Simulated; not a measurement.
Results of a calculation; reference values are marked as such.
Q: Species: Sg V. Configuration: [Rn] 5f(5/2: 5, 7/2: 8) 6d(3/2: 3, 5/2: 0) (not the ground configuration). Level of theory: Dirac Kohn-Sham, BLYP, spin-unpolarised, spherical densities, finite nucleus; Fermi nuclear charge, rms radius 5.97 fm (estimated from 0.836 A^(1/3) + 0.57 fm) (a radial shooting solver on a logarithmic mesh with Libxc functionals). Some entries of the table are withheld. Estimate them.

orbital,occ.,eigenvalue (eV),<1/r> (bohr^-1)
1s1/2,2,-165175.8,162.6
2s1/2,2,-32722.28,42.72
2p1/2,2,-31792.66,42.99
2p3/2,4,-23820.38,26.92
3s1/2,2,-8657.243,15.19
3p1/2,2,-8212.172,(1)
3p3/2,4,-6309.185,(2)
3d3/2,4,-5610.924,10.79
3d5/2,6,-5264.009,10.07
4s1/2,2,-2421.790,6.496
4p1/2,2,-2208.803,6.404
4p3/2,4,-1678.878,4.943
4d3/2,4,-1345.215,(3)
4d5/2,6,-1254.892,(4)
4f5/2,6,-815.6211,4.298
4f7/2,8,-789.6976,4.204
5s1/2,2,-622.7966,2.982
5p1/2,2,-530.9622,2.875
5p3/2,4,-386.0161,2.309
5d3/2,4,-251.7832,2.098
5d5/2,6,-230.6263,1.994
6s1/2,2,-134.2006,1.285
6p1/2,2,-103.8270,1.171
5f5/2,5,-77.2054,1.568
6p3/2,4,-77.0807,0.9344
5f7/2,8,-73.3568,1.526
6d3/2,3,-42.8389,0.7053
6d5/2,0,-40.5806,0.6684

A: 
(1) 3p1/2 <1/r> (bohr^-1): 15.16
(2) 3p3/2 <1/r> (bohr^-1): 10.88
(3) 4d3/2 <1/r> (bohr^-1): 4.774
(4) 4d5/2 <1/r> (bohr^-1): 4.522

Run time: the run behind this needed 0.28 s (wall time) on one thread (processor not recorded).
